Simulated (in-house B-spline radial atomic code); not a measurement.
Successive ionisation energies of flerovium; each step leads to the configuration of the next row (after the last: [Kr] 4d3/2(4) 4d5/2(5)). Dirac energy differences include first-order Breit, QED and recoil terms. NIST's values go from ground level to ground level; the uncertainty of those that are theory runs from under 0.1 % in few-electron ions to several per cent in heavy many-electron ones. Computed with a radial B-spline atomic code at the basis-set limit: Dirac-Hartree-Fock, jj configuration that fills j = l - 1/2 first, finite nuclei.

For ions that NIST doesn't list, the configuration is carried over from the isoelectronic series.

A number in brackets counts the electrons of a j subshell.

```tsv
ion	configuration	ionisation energy (eV)	highest orbital	largest mean radius (bohr)
Fl49+	[Kr] 4d10 4f14 5s2 5p1/2(2) 5p3/2(1)	2123.5	5p3/2	0.47117
Fl50+	[Kr] 4d10 4f14 5s2 5p1/2(2)	2479.0	5p1/2	0.41019
Fl51+	[Kr] 4d10 4f14 5s2 5p1/2(1)	2537.0	5p1/2	0.40825
Fl52+	[Kr] 4d10 4f14 5s2	2700.1	5s1/2	0.40559
Fl53+	[Kr] 4d10 4f14 5s1	2759.0	5s1/2	0.40388
Fl54+	[Kr] 4d10 4f14	?	?	?
Fl55+	[Kr] 4d10 4f5/2(6) 4f7/2(7)	?	?	?
Fl56+	[Kr] 4d10 4f5/2(6) 4f7/2(6)	3439.6	4f7/2	0.25248
Fl57+	[Kr] 4d10 4f5/2(6) 4f7/2(5)	3535.3	4f7/2	0.25154
Fl58+	[Kr] 4d10 4f5/2(6) 4f7/2(4)	3631.9	4f7/2	0.2506
Fl59+	[Kr] 4d10 4f5/2(6) 4f7/2(3)	3729.6	4f7/2	0.24965
Fl60+	[Kr] 4d10 4f5/2(6) 4f7/2(2)	3828.2	4f7/2	0.24871
Fl61+	[Kr] 4d10 4f5/2(6) 4f7/2(1)	3927.8	4f7/2	0.24777
Fl62+	[Kr] 4d10 4f5/2(6)	4086.8	4f5/2	0.24684
Fl63+	[Kr] 4d10 4f5/2(5)	4189.6	4f5/2	0.24585
Fl64+	[Kr] 4d10 4f5/2(4)	4293.4	4f5/2	0.24487
Fl65+	[Kr] 4d10 4f5/2(3)	4398.2	4f5/2	0.24389
Fl66+	[Kr] 4d10 4f5/2(2)	4504.0	4f5/2	0.24291
Fl67+	[Kr] 4d10 4f5/2(1)	?	?	?
Fl68+	[Kr] 4d10	5114.2	4d5/2	0.24097
```

**Question.** Fill in the row of Fl54+.

**Answer.** ionisation energy (eV): 3251.3; highest orbital: 4f7/2; largest mean radius (bohr): 0.25482.

**Question.** Fill in the row of Fl55+.

**Answer.** ionisation energy (eV): 3345.0; highest orbital: 4f7/2; largest mean radius (bohr): 0.25362.

**Question.** Fill in the row of Fl67+.

**Answer.** ionisation energy (eV): 4610.8; highest orbital: 4f5/2; largest mean radius (bohr): 0.24194.

Cost: 21 timed runs behind this needed 0.42 to 1.9 s of wall time each (median 0.7 s), on one thread (processor not recorded).
